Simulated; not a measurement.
The structure below was handed to an optimiser as a first guess. CH6Cl2Si2 (intended: SMILES [SiH3][C@H](Cl)[SiH2]Cl), torsions set: Cl3-C2-Si4-Cl5 = -60 deg, H6-Si1-C2-Cl3 = 60 deg.

```xyz
11

Si    -1.1138     0.6034     0.8947
C      0.4579    -0.3560     0.5860
Cl     1.8390     0.5425     1.2553
Si     0.6945    -0.5932    -1.2518
Cl     0.8270     1.2726    -2.1934
H     -1.0219     1.9187     0.2437
H     -1.3050     0.7839     2.3417
H     -2.2554    -0.1377     0.3386
H      0.3868    -1.3468     1.0796
H      1.9354    -1.3449    -1.4918
H     -0.4446    -1.3426    -1.8027
```
Charge 0, spin multiplicity 1.

### Question
Does this structure survive relaxation with PBE0/def2-TZVP, restricted, and what comes out?

### Answer
After 11 energy evaluations the energy has fallen by 2.03 kcal/mol and the intended bonds are there. The end point (C1): minimum. The set torsions now read -70, 59°.

Final geometry:
```xyz
11

Si    -1.1433     0.6684     0.9477
C      0.4106    -0.3228     0.5277
Cl     1.8231     0.5026     1.2686
Si     0.7466    -0.6354    -1.2902
Cl     0.7332     1.1278    -2.3369
H     -1.0082     2.0526     0.4402
H     -1.3188     0.6773     2.4211
H     -2.3103     0.0007     0.3099
H      0.3323    -1.3054     1.0070
H      2.0711    -1.2705    -1.4677
H     -0.3364    -1.4954    -1.8274
```

Another start of this set ends 1.20 kcal/mol lower at this level (same bonds; that end against this one: another conformation, Cl–C–Si–Cl torsions 178° against 70°; C1). Bonds are judged by distance (1.2 times the sum of covalent radii, 1.32 for bridging hydrogen, 1.5 where pieces are held stiffly; atoms across a flat four-ring of two O, N, S or halogen bridges, and doubly bridged s-block atoms, are not joined).
